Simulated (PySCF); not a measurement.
PySCF job for H7NO2Si2, SMILES [SiH3]O[Si@@H](O)N, r2SCAN/def2-TZVP. The structure is a stationary point at PBE0-D3(BJ)/def2-SVP. The structure was generated by enumeration; whether it is a known compound was not checked. The values are those of a single conformer.

```python
import numpy as np
from pyscf import gto, scf, dft, lo
from pyscf.data import radii
from pyscf.prop.polarizability import rks as pol

mol = gto.M(
    atom='''
    N    -2.14773115    0.70609547    0.57503929
    Si   -0.95748036   -0.08783091   -0.36805177
    O    -0.63309429   -1.58409190    0.27831791
    O     0.53226995    0.63171625   -0.39036990
    Si    2.08189769    0.24041349    0.06513243
    H    -1.98300986    0.91449251    1.55406418
    H    -2.72693865    1.41794929    0.14447349
    H    -1.48174419   -0.12325081   -1.75630425
    H    -1.39601613   -2.09195516    0.56765665
    H     2.15633849   -0.02663264    1.53340841
    H     2.57684410   -0.95756068   -0.67538333
    H     2.95339615    1.40713813   -0.25590369
    ''',
    basis='def2-TZVP',
    charge=0,
    spin=0,
    max_memory=1600,
    verbose=4,
)
mf = dft.RKS(mol, xc='r2scan').density_fit(auxbasis='def2-universal-jkfit')
mf.grids.level = 4
mf.conv_tol = 1e-10
mf.max_cycle = 100
mf.kernel()
mf.analyze()

dm = mf.make_rdm1()
dma, dmb = (dm[0], dm[1]) if dm.ndim == 3 else (dm / 2, dm / 2)
S, Zs, sl = mol.intor('int1e_ovlp'), mol.atom_charges(), mol.aoslice_by_atom()[:, 2:]
def atom_sum(d, blocks=sl):
    return np.array([d[p0:p1].sum() for p0, p1 in blocks])
pop = {'Mulliken': (atom_sum(np.diag(dma @ S)), atom_sum(np.diag(dmb @ S)))}
for name, c in (('lowdin', lo.orth_ao(mol, 'lowdin', pre_orth_ao=None)), ('meta_lowdin', lo.orth_ao(mol, 'meta_lowdin'))):
    c = S @ c
    pop[name] = (atom_sum(np.diag(c.T @ dma @ c)), atom_sum(np.diag(c.T @ dmb @ c)))
orbo = mf.mo_coeff[:, mf.mo_occ > 0]
c = S @ lo.vec_lowdin(lo.iao.iao(mol, orbo), S)
ref = lo.iao.reference_mol(mol).aoslice_by_atom()[:, 2:]
pop['IAO'] = (atom_sum(np.diag(c.T @ dma @ c), ref), atom_sum(np.diag(c.T @ dmb @ c), ref))
for name, (a, b) in pop.items():
    print(name, 'charges', (Zs - a - b).round(4), 'spin', (a - b).round(4))
PS, RS = (dma + dmb) @ S, (dma - dmb) @ S
mayer = np.array([[(PS[a:b, c:d] * PS[c:d, a:b].T + RS[a:b, c:d] * RS[c:d, a:b].T).sum() for c, d in sl] for a, b in sl])
c = S @ lo.orth_ao(mol, 'lowdin', pre_orth_ao=None)
wa, wb = c.T @ dma @ c, c.T @ dmb @ c
wiberg = np.array([[2 * (wa[a:b, e:f]**2 + wb[a:b, e:f]**2).sum() for e, f in sl] for a, b in sl])
for i in range(mol.natm):
    for j in range(i):
        if max(mayer[i, j], wiberg[i, j]) > 0.1:
            print(f'bond order {mol.atom_symbol(j)}{j + 1}-{mol.atom_symbol(i)}{i + 1}: Mayer {mayer[i, j]:.3f}, Wiberg (Lowdin) {wiberg[i, j]:.3f}')
# multipoles about the centre of nuclear charge
Zn = np.array([gto.charge(mol.atom_pure_symbol(i)) for i in range(mol.natm)])
O = Zn @ mol.atom_coords() / Zn.sum()
R = mol.atom_coords() - O
with mol.with_common_orig(O):
    r, rr = mol.intor('int1e_r'), mol.intor('int1e_rr').reshape(3, 3, mol.nao, mol.nao)
dip = (Zs @ R - np.einsum('xij,ij->x', r, dma + dmb)) * 2.541746473
q2 = np.einsum('a,ax,ay->xy', Zs, R, R) - np.einsum('xyij,ij->xy', rr, dma + dmb)
quad = (1.5 * q2 - 0.5 * np.trace(q2) * np.eye(3)) * 1.3450342
print('dipole / D', dip.round(4), 'traceless quadrupole (Buckingham) / D A', quad.round(4))
# charges fitted to the electrostatic potential on shells of 1.4 to 2.0 van der Waals radii
rv = radii.VDW[Zn]
leb = dft.LebedevGrid.MakeAngularGrid(50)[:, :3]
pts = np.vstack([p for s in (1.4, 1.6, 1.8, 2.0) for i in range(mol.natm) for p in [mol.atom_coord(i) + s * rv[i] * leb]
                 for p in [p[(np.linalg.norm(p[:, None] - mol.atom_coords(), axis=2) >= s * rv - 1e-6).all(1)]]])
A = 1 / np.linalg.norm(pts[:, None] - mol.atom_coords(), axis=2)
V = A @ Zs - np.hstack([np.einsum('gij,ij->g', mol.intor('int1e_grids', grids=p), dma + dmb) for p in np.array_split(pts, 40)])
n = mol.natm
esp = np.linalg.solve(np.block([[A.T @ A, np.ones((n, 1))], [np.ones((1, n)), np.zeros((1, 1))]]), np.r_[A.T @ V, mol.charge])[:n]
print('ESP charges', esp.round(4))
p = pol.Polarizability(mf)
p.max_cycle_cphf = 60
try:
    alpha = p.polarizability()
except RuntimeError as err:
    print('polarisability failed:', err)
```

Program output:

```
PySCF version 2.14.0

[INPUT] verbose = 4
[INPUT] num. atoms = 12
[INPUT] num. electrons = 58
[INPUT] charge = 0
[INPUT] spin (= nelec alpha-beta = 2S) = 0
[INPUT] symmetry False subgroup None
[INPUT] Mole.unit = angstrom
[INPUT] Symbol           X                Y                Z      unit          X                Y                Z       unit  Magmom
[INPUT]  1 N     -2.147731150000   0.706095470000   0.575039290000 AA   -4.058623662697   1.334327056096   1.086666768964 Bohr   0.0
[INPUT]  2 Si    -0.957480360000  -0.087830910000  -0.368051770000 AA   -1.809375650050  -0.165976365171  -0.695517044961 Bohr   0.0
[INPUT]  3 O     -0.633094290000  -1.584091900000   0.278317910000 AA   -1.196374819126  -2.993499847142   0.525944625461 Bohr   0.0
[INPUT]  4 O      0.532269950000   0.631716250000  -0.390369900000 AA    1.005844429836   1.193770700937  -0.737692198274 Bohr   0.0
[INPUT]  5 Si     2.081897690000   0.240413490000   0.065132430000 AA    3.934216453465   0.454315652751   0.123082454527 Bohr   0.0
[INPUT]  6 H     -1.983009860000   0.914492510000   1.554064180000 AA   -3.747345537712   1.728140386866   2.936755680197 Bohr   0.0
[INPUT]  7 H     -2.726938650000   1.417949290000   0.144473490000 AA   -5.153167206991   2.679535816621   0.273015328360 Bohr   0.0
[INPUT]  8 H     -1.481744190000  -0.123250810000  -1.756304250000 AA   -2.800090705765  -0.232910275531  -3.318934023910 Bohr   0.0
[INPUT]  9 H     -1.396016130000  -2.091955160000   0.567656650000 AA   -2.638088151175  -3.953222317271   1.072715601288 Bohr   0.0
[INPUT] 10 H      2.156338490000  -0.026632640000   1.533408410000 AA    4.074889177958  -0.050328395574   2.897721932005 Bohr   0.0
[INPUT] 11 H      2.576844100000  -0.957560680000  -0.675383330000 AA    4.869529614701  -1.809527432852  -1.276289522797 Bohr   0.0
[INPUT] 12 H      2.953396150000   1.407138130000  -0.255903690000 AA    5.581109860845   2.659105685133  -0.483587888366 Bohr   0.0

nuclear repulsion = 314.996381918802
[...]
MO #174 energy= 5.21938947956487   occ= 0
MO #175 energy= 5.24129468825066   occ= 0
MO #176 energy= 5.25773086793738   occ= 0
MO #177 energy= 5.268509579837     occ= 0
MO #178 energy= 5.28250022951088   occ= 0
MO #179 energy= 5.33263052356418   occ= 0
MO #180 energy= 5.36446500223117   occ= 0
MO #181 energy= 5.39256328340923   occ= 0
MO #182 energy= 5.41014938385742   occ= 0
MO #183 energy= 5.43466653119763   occ= 0
MO #184 energy= 5.4620943938208    occ= 0
MO #185 energy= 5.54451419001183   occ= 0
MO #186 energy= 5.6067935171075    occ= 0
MO #187 energy= 5.81169554859185   occ= 0
MO #188 energy= 6.18419215183495   occ= 0
MO #189 energy= 6.20259515559094   occ= 0
MO #190 energy= 6.27944149057144   occ= 0
MO #191 energy= 6.34536016180488   occ= 0
MO #192 energy= 6.45319000351393   occ= 0
MO #193 energy= 6.50769358857427   occ= 0
MO #194 energy= 6.55466631263608   occ= 0
MO #195 energy= 6.5892746872586    occ= 0
MO #196 energy= 6.61406498434407   occ= 0
MO #197 energy= 6.66523073064405   occ= 0
MO #198 energy= 6.71273124658009   occ= 0
MO #199 energy= 6.7497762073559    occ= 0
MO #200 energy= 6.79574049076137   occ= 0
MO #201 energy= 6.97626542718766   occ= 0
MO #202 energy= 7.04969298370634   occ= 0
MO #203 energy= 7.17972404454883   occ= 0
MO #204 energy= 7.19592492393762   occ= 0
MO #205 energy= 11.0902817703033   occ= 0
MO #206 energy= 11.819303757356    occ= 0
MO #207 energy= 31.7411774323144   occ= 0
MO #208 energy= 43.5137634899897   occ= 0
MO #209 energy= 43.7273737170807   occ= 0
 ** Mulliken pop on meta-lowdin orthogonal AOs  **
 ** Mulliken pop  **
pop of  0 N 1s            1.99992
pop of  0 N 2s            1.34995
pop of  0 N 3s            0.00233
pop of  0 N 4s            0.00241
pop of  0 N 5s            0.00017
pop of  0 N 2px           1.54508
pop of  0 N 2py           1.54353
pop of  0 N 2pz           1.27635
pop of  0 N 3px           0.01308
pop of  0 N 3py           0.01255
pop of  0 N 3pz           0.00179
pop of  0 N 4px           0.00135
pop of  0 N 4py           0.00087
pop of  0 N 4pz           0.00106
pop of  0 N 3dxy          0.00247
pop of  0 N 3dyz          0.00102
pop of  0 N 3dz^2         0.00093
pop of  0 N 3dxz          0.00146
pop of  0 N 3dx2-y2       0.00097
pop of  0 N 4dxy          0.00035
pop of  0 N 4dyz          0.00009
pop of  0 N 4dz^2         0.00026
pop of  0 N 4dxz          0.00018
pop of  0 N 4dx2-y2       0.00019
pop of  0 N 4f-3          0.00032
pop of  0 N 4f-2          0.00059
pop of  0 N 4f-1          0.00017
pop of  0 N 4f+0          0.00060
pop of  0 N 4f+1          0.00015
pop of  0 N 4f+2          0.00002
pop of  0 N 4f+3          0.00037
pop of  1 Si 1s           1.99998
pop of  1 Si 2s           1.99975
pop of  1 Si 3s           0.84639
pop of  1 Si 4s           0.00465
pop of  1 Si 5s           0.00033
pop of  1 Si 2px          1.99991
pop of  1 Si 2py          1.99991
pop of  1 Si 2pz          1.99991
pop of  1 Si 3px          0.53513
pop of  1 Si 3py          0.50350
pop of  1 Si 3pz          0.71924
pop of  1 Si 4px          0.00838
pop of  1 Si 4py          0.00929
pop of  1 Si 4pz          0.01082
pop of  1 Si 5px          0.00216
pop of  1 Si 5py          0.00221
pop of  1 Si 5pz          0.00095
pop of  1 Si 6px          0.00019
pop of  1 Si 6py          0.00017
pop of  1 Si 6pz          0.00009
pop of  1 Si 3dxy         0.01113
pop of  1 Si 3dyz         0.01372
pop of  1 Si 3dz^2        0.01157
pop of  1 Si 3dxz         0.01457
pop of  1 Si 3dx2-y2      0.01733
pop of  1 Si 4dxy         0.00324
pop of  1 Si 4dyz         0.00157
pop of  1 Si 4dz^2        0.00307
pop of  1 Si 4dxz         0.00279
pop of  1 Si 4dx2-y2      0.00322
pop of  1 Si 4f-3         0.00080
pop of  1 Si 4f-2         0.00033
pop of  1 Si 4f-1         0.00052
pop of  1 Si 4f+0         0.00078
pop of  1 Si 4f+1         0.00064
pop of  1 Si 4f+2         0.00063
pop of  1 Si 4f+3         0.00159
pop of  2 O 1s            1.99995
pop of  2 O 2s            1.64810
pop of  2 O 3s            0.00312
pop of  2 O 4s            0.00113
pop of  2 O 5s            0.00010
pop of  2 O 2px           1.65617
pop of  2 O 2py           1.61490
pop of  2 O 2pz           1.81229
pop of  2 O 3px           0.00276
pop of  2 O 3py           0.00419
pop of  2 O 3pz           0.00602
pop of  2 O 4px           0.00084
pop of  2 O 4py           0.00148
pop of  2 O 4pz           0.00058
pop of  2 O 3dxy          0.00328
pop of  2 O 3dyz          0.00180
pop of  2 O 3dz^2         0.00186
pop of  2 O 3dxz          0.00208
pop of  2 O 3dx2-y2       0.00320
pop of  2 O 4dxy          0.00029
pop of  2 O 4dyz          0.00035
pop of  2 O 4dz^2         0.00025
pop of  2 O 4dxz          0.00017
pop of  2 O 4dx2-y2       0.00036
pop of  2 O 4f-3          0.00026
pop of  2 O 4f-2          0.00024
pop of  2 O 4f-1          0.00019
pop of  2 O 4f+0          0.00017
pop of  2 O 4f+1          0.00008
pop of  2 O 4f+2          0.00016
pop of  2 O 4f+3          0.00007
pop of  3 O 1s            1.99995
pop of  3 O 2s            1.63637
pop of  3 O 3s            0.00201
pop of  3 O 4s            0.00102
pop of  3 O 5s            0.00014
pop of  3 O 2px           1.55578
pop of  3 O 2py           1.80198
pop of  3 O 2pz           1.81740
pop of  3 O 3px           0.00122
pop of  3 O 3py           0.00485
pop of  3 O 3pz           0.00597
pop of  3 O 4px           0.00333
pop of  3 O 4py           0.00126
pop of  3 O 4pz           0.00091
pop of  3 O 3dxy          0.00244
pop of  3 O 3dyz          0.00146
pop of  3 O 3dz^2         0.00161
pop of  3 O 3dxz          0.00062
pop of  3 O 3dx2-y2       0.00204
pop of  3 O 4dxy          0.00035
pop of  3 O 4dyz          0.00023
pop of  3 O 4dz^2         0.00025
pop of  3 O 4dxz          0.00015
pop of  3 O 4dx2-y2       0.00029
pop of  3 O 4f-3          0.00042
pop of  3 O 4f-2          0.00004
pop of  3 O 4f-1          0.00005
pop of  3 O 4f+0          0.00018
pop of  3 O 4f+1          0.00029
pop of  3 O 4f+2          0.00022
pop of  3 O 4f+3          0.00031
pop of  4 Si 1s           1.99998
pop of  4 Si 2s           1.99975
pop of  4 Si 3s           1.02294
pop of  4 Si 4s           0.00428
pop of  4 Si 5s           0.00022
pop of  4 Si 2px          1.99990
pop of  4 Si 2py          1.99990
pop of  4 Si 2pz          1.99990
pop of  4 Si 3px          0.50713
pop of  4 Si 3py          0.81469
pop of  4 Si 3pz          0.80839
pop of  4 Si 4px          0.00855
pop of  4 Si 4py          0.01098
pop of  4 Si 4pz          0.01090
pop of  4 Si 5px          0.00158
pop of  4 Si 5py          0.00053
pop of  4 Si 5pz          0.00053
pop of  4 Si 6px          0.00012
pop of  4 Si 6py          0.00004
pop of  4 Si 6pz          0.00004
pop of  4 Si 3dxy         0.01335
pop of  4 Si 3dyz         0.00468
pop of  4 Si 3dz^2        0.00951
pop of  4 Si 3dxz         0.01034
pop of  4 Si 3dx2-y2      0.00702
pop of  4 Si 4dxy         0.00286
pop of  4 Si 4dyz         0.00123
pop of  4 Si 4dz^2        0.00247
pop of  4 Si 4dxz         0.00113
pop of  4 Si 4dx2-y2      0.00126
pop of  4 Si 4f-3         0.00036
pop of  4 Si 4f-2         0.00014
pop of  4 Si 4f-1         0.00022
pop of  4 Si 4f+0         0.00091
pop of  4 Si 4f+1         0.00026
pop of  4 Si 4f+2         0.00008
pop of  4 Si 4f+3         0.00081
pop of  5 H 1s            0.74737
pop of  5 H 2s            0.00539
pop of  5 H 3s            0.00372
pop of  5 H 2px           0.00093
pop of  5 H 2py           0.00091
pop of  5 H 2pz           0.00060
pop of  6 H 1s            0.74064
pop of  6 H 2s            0.00529
pop of  6 H 3s            0.00373
pop of  6 H 2px           0.00120
pop of  6 H 2py           0.00109
pop of  6 H 2pz           0.00024
pop of  7 H 1s            1.14147
pop of  7 H 2s            0.00374
pop of  7 H 3s            0.00143
pop of  7 H 2px           0.00071
pop of  7 H 2py           0.00030
pop of  7 H 2pz           0.00463
pop of  8 H 1s            0.62562
pop of  8 H 2s            0.00746
pop of  8 H 3s            0.00588
pop of  8 H 2px           0.00113
pop of  8 H 2py           0.00107
pop of  8 H 2pz           0.00154
pop of  9 H 1s            1.11015
pop of  9 H 2s            0.00339
pop of  9 H 3s            0.00102
pop of  9 H 2px           0.00018
pop of  9 H 2py           0.00017
pop of  9 H 2pz           0.00415
pop of  10 H 1s           1.10611
pop of  10 H 2s           0.00360
pop of  10 H 3s           0.00098
pop of  10 H 2px          0.00045
pop of  10 H 2py          0.00287
pop of  10 H 2pz          0.00122
pop of  11 H 1s           1.10337
pop of  11 H 2s           0.00352
pop of  11 H 3s           0.00077
pop of  11 H 2px          0.00135
pop of  11 H 2py          0.00277
pop of  11 H 2pz          0.00027
 [note: PySCF takes these on meta-Lowdin orbitals]
 ** Mulliken atomic charges  **
charge of    0N =     -0.76058
charge of    1Si =      1.26957
charge of    2O =     -0.76644
charge of    3O =     -0.84316
charge of    4Si =      0.75303
charge of    5H =      0.24108
charge of    6H =      0.24781
charge of    7H =     -0.15227
charge of    8H =      0.35731
charge of    9H =     -0.11906
charge of   10H =     -0.11523
charge of   11H =     -0.11204
Dipole moment(X, Y, Z, Debye): -1.99512,  0.41785,  0.98742
Mulliken charges [-0.6415  0.6661 -0.5366 -0.4391  0.3762  0.24    0.2414 -0.0674  0.3241
 -0.0578 -0.0506 -0.0547] spin [0. 0. 0. 0. 0. 0. 0. 0. 0. 0. 0. 0.]
lowdin charges [-0.2563 -0.0775 -0.1153 -0.0167  0.1725  0.1587  0.1612 -0.0483  0.1779
 -0.053  -0.0507 -0.0524] spin [0. 0. 0. 0. 0. 0. 0. 0. 0. 0. 0. 0.]
meta_lowdin charges [-0.7606  1.2696 -0.7664 -0.8432  0.753   0.2411  0.2478 -0.1523  0.3573
 -0.1191 -0.1152 -0.112 ] spin [0. 0. 0. 0. 0. 0. 0. 0. 0. 0. 0. 0.]
IAO charges [-0.8877  1.4212 -0.8128 -0.8972  0.8844  0.2743  0.2815 -0.1902  0.3764
 -0.1541 -0.15   -0.1457] spin [0. 0. 0. 0. 0. 0. 0. 0. 0. 0. 0. 0.]
bond order N1-Si2: Mayer 1.185, Wiberg (Lowdin) 1.551
bond order Si2-O3: Mayer 1.167, Wiberg (Lowdin) 1.640
bond order Si2-O4: Mayer 1.120, Wiberg (Lowdin) 1.533
bond order Si2-Si5: Mayer 0.061, Wiberg (Lowdin) 0.202
bond order O4-Si5: Mayer 1.129, Wiberg (Lowdin) 1.571
bond order N1-H6: Mayer 0.913, Wiberg (Lowdin) 0.954
bond order Si2-H6: Mayer 0.026, Wiberg (Lowdin) 0.101
bond order N1-H7: Mayer 0.915, Wiberg (Lowdin) 0.951
bond order Si2-H7: Mayer 0.024, Wiberg (Lowdin) 0.104
bond order Si2-H8: Mayer 0.940, Wiberg (Lowdin) 0.901
bond order Si2-H9: Mayer 0.031, Wiberg (Lowdin) 0.107
bond order O3-H9: Mayer 0.878, Wiberg (Lowdin) 1.022
bond order Si5-H10: Mayer 0.937, Wiberg (Lowdin) 0.966
bond order Si5-H11: Mayer 0.941, Wiberg (Lowdin) 0.967
bond order Si5-H12: Mayer 0.945, Wiberg (Lowdin) 0.969
dipole / D [-1.9951  0.4178  0.9874] traceless quadrupole (Buckingham) / D A [[ 1.9566 -1.0456 -2.1923]
 [-1.0456 -0.4163  0.5233]
 [-2.1923  0.5233 -1.5404]]
ESP charges [-1.1304  0.9445 -0.6864 -0.4234  0.3663  0.4379  0.4099 -0.1445  0.4328
 -0.0641 -0.0669 -0.0757]
Isotropic polarizability 63.2508557265
Polarizability anisotropy 11.5460441187
```

The run converged.

Cost: roughly 6 core-minutes.
